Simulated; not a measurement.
The numbers below are computed, except where a source is named.
V XII, 12 electrons, occupied as [Ne] 3s1 3p(1/2: 1, 3/2: 0) (not the ground configuration). Level of theory: Dirac Kohn-Sham, relativistic LDA (MacDonald-Vosko exchange, VWN5 correlation), spin-unpolarised, spherical densities, finite nucleus; Fermi nuclear charge, rms radius 3.6002 fm (a radial shooting solver on a logarithmic mesh with Libxc functionals).

Unscreened Slater integrals over Kohn-Sham orbitals (cm^-1). Large and small components are both included. Empty in this configuration: 3p3/2.

F0(3p1/2,3p1/2): 244280
F0(3p1/2,3s1/2): 243460
G1(3p1/2,3s1/2): 160890
F0(3p1/2,2p3/2): 325450
G2(3p1/2,2p3/2): 32872
F0(3p1/2,2p1/2): 325990
G0(3p1/2,2p1/2): 31318
F0(3p1/2,3p3/2): 243620
G2(3p1/2,3p3/2): 123630
F0(3s1/2,3s1/2): 243050
F0(3s1/2,2p3/2): 319350
G1(3s1/2,2p3/2): 31045
F0(3s1/2,2p1/2): 319790
G1(3s1/2,2p1/2): 31098
F0(3s1/2,3p3/2): 242820
G1(3s1/2,3p3/2): 160750
F0(2p3/2,2p3/2): 738190
F2(2p3/2,2p3/2): 347500
F0(2p3/2,2p1/2): 741920
G2(2p3/2,2p1/2): 347450
F0(2p3/2,3p3/2): 323940
F2(2p3/2,3p3/2): 75639
G0(2p3/2,3p3/2): 31020
G2(2p3/2,3p3/2): 32962
F0(2p1/2,2p1/2): 745710
F0(2p1/2,3p3/2): 324480
G2(2p1/2,3p3/2): 32876
F0(3p3/2,3p3/2): 242960
F2(3p3/2,3p3/2): 123400

Timing: the run behind this took 0.08 s of wall time on one thread (processor not recorded).
